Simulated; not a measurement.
Values are calculated unless marked as measured or tabulated.
Xe, configuration [Xe] (the NIST ground configuration). Level of theory: scalar-relativistic Kohn-Sham, AM05, spin-polarised, spherical densities, point nucleus (a radial shooting solver on a logarithmic mesh with Libxc functionals).

Normalised radial functions P(r) = r R(r), r in bohr:

r	5p
0.001654	0.0010
0.002528	0.0022
0.003894	0.0046
0.005998	0.0098
0.009165	0.0199
0.01412	0.0394
0.02174	0.0726
0.03323	0.1177
0.05118	0.1557
0.07884	0.1297
0.1205	-0.0145
0.1856	-0.2059
0.2858	-0.1586
0.4368	0.2009
0.6727	0.3291
1.036	-0.1715
1.583	-0.6835
2.439	-0.6575
3.757	-0.3080
5.741	-0.0733

5p: eigenvalue -8.206 eV, 3 radial nodes at r = 0.117, 0.352, 0.924 bohr, <r> = 2.31 bohr, 90 % of the charge inside 3.47 bohr.

Timing: the calculation behind this took 0.18 s (wall time) on one thread (processor not recorded).
